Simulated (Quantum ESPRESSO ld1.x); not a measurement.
U76+, 16 electrons, occupied as [Ne] 3s2 3p4 (the NIST ground configuration).

All-electron calculation, scalar-relativistic Kohn-Sham, LDA (Slater exchange, Perdew-Zunger correlation), spin-polarised, spherical densities, point nucleus; open shells are filled with parallel spins first. Program: ld1.x of Quantum ESPRESSO 7.5.

Energy parts (eV):
total: -558960.3
kinetic: 688339.4
electron-nucleus: -1287823.5
Hartree: 46178.9
exchange-correlation: -5655.1

Orbitals (lengths in bohr, moments of r in powers of bohr; <r^-3> diverges for s and p1/2):
| orbital | occ. | eigenvalue (eV) | <r> | <r^-3> |
|---|---|---|---|---|
| 1s up | 1 | -122956 | 0.01364 | - |
| 1s down | 1 | -122945 | 0.01364 | - |
| 2s up | 1 | -28384.8 | 0.05681 | - |
| 2s down | 1 | -28376.0 | 0.05680 | - |
| 2p up | 3 | -24734.5 | 0.05279 | 48500 |
| 2p down | 3 | -24723.5 | 0.05278 | 48490 |
| 3s up | 1 | -11310.5 | 0.1389 | - |
| 3s down | 1 | -11285.0 | 0.1389 | - |
| 3p up | 3 | -10261.1 | 0.1402 | 13890 |
| 3p down | 1 | -10235.7 | 0.1403 | 13880 |

The highest occupied level is 3p down at -10235.7 eV. The density falls to 0.001 e/bohr^3 at r = 0.45 bohr. For comparison, the ionisation energy in NIST's Atomic Spectra Database is 10040 eV (theoretical). In exact Kohn-Sham theory the highest level is minus the ionisation energy; the functional's error, spin-orbit coupling or QED terms that a run lacks, the filling of open shells and the uncertainty of a tabulated value can all part the two. Spin moment in Bohr magnetons: 2.

Beside tabulated values, note that scalar-relativistic runs lack spin-orbit coupling.

The calculation behind this needed 0.6 s on one thread (processor not recorded).
